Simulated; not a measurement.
Co tetrapyrazinoporphyrazine (C24H8CoN16), 49 atoms. Hardware: 4 threads of AMD EPYC 7R13 on a shared host and a share (37 GiB) of an NVIDIA H100 80GB HBM3.

The 6-31G sets use Cartesian d functions. Correlated methods freeze 45 core orbitals; core or outer-core shells of Co are correlated, in sets that lack core-valence functions. Single mean-field runs in 6-31G, def2-SVP, def2-TZVP are fitted with def2-universal-jkfit.

Question: How many basis functions does each of these runs have, and roughly what does it cost? revPBE-D4/def2-TZVP, charge 0 quartet, energy, from earlier orbitals; r2SCAN-D4/def2-TZVP, charge 1 triplet at the geometry of the charge 0 doublet, energy, from earlier orbitals; PBE-D4/def2-TZVP, charge -1 singlet at the geometry of the charge 0 doublet, energy, from earlier orbitals; PBE-D4/def2-TZVP, charge 0 quartet, energy, from earlier orbitals; PBE0-D4/def2-TZVP, charge 0 quartet, energy, from earlier orbitals; PBE-D4/def2-TZVP, charge 0 doublet, energy and forces, from earlier orbitals; B3LYP-D4/6-31G, charge 0 doublet, energy; MP2/def2-SVP, charge 0 quartet, energy, from earlier orbitals; PBE0-D4/def2-TZVP, charge 1 triplet at the geometry of the charge 0 doublet, energy; PBE-D4/def2-SVP, charge 0 quartet, relaxation, 5 steps; PBE0-D4/def2-SVP, charge 0 doublet, energy, from earlier orbitals; r2SCAN-D4/def2-TZVP, charge -1 singlet at the geometry of the charge 0 doublet, energy, from earlier orbitals.

Answer: Other jobs shared the machine, so times can vary by a factor of up to 3.

```
                                                                                                          run  functions  fitting or Cholesky vectors  wall time  peak host memory (GiB)
r2SCAN-D4/def2-TZVP, charge -1 singlet at the geometry of the charge 0 doublet, energy, from earlier orbitals       1333                         3440      8.5 s                     1.4
   PBE-D4/def2-TZVP, charge -1 singlet at the geometry of the charge 0 doublet, energy, from earlier orbitals       1333                         3440      9.5 s                     1.4
                                                                     B3LYP-D4/6-31G, charge 0 doublet, energy        405                         3440       12 s                     1.1
                                            PBE0-D4/def2-SVP, charge 0 doublet, energy, from earlier orbitals        631                         3440       13 s                     1.4
                                         revPBE-D4/def2-TZVP, charge 0 quartet, energy, from earlier orbitals       1333                         3440       17 s                     2.3
                                            PBE-D4/def2-TZVP, charge 0 quartet, energy, from earlier orbitals       1333                         3440       18 s                     2.3
                                                MP2/def2-SVP, charge 0 quartet, energy, from earlier orbitals        631                         6564       19 s                     1.5
                                 PBE-D4/def2-TZVP, charge 0 doublet, energy and forces, from earlier orbitals       1333                         3440       20 s                     2.3
 r2SCAN-D4/def2-TZVP, charge 1 triplet at the geometry of the charge 0 doublet, energy, from earlier orbitals       1333                         3440       27 s                     2.6
                                                       PBE-D4/def2-SVP, charge 0 quartet, relaxation, 5 steps        631                         3440       28 s                     1.2
                                           PBE0-D4/def2-TZVP, charge 0 quartet, energy, from earlier orbitals       1333                         3440       29 s                     2.3
                          PBE0-D4/def2-TZVP, charge 1 triplet at the geometry of the charge 0 doublet, energy       1333                         3440       74 s                     2.4
```
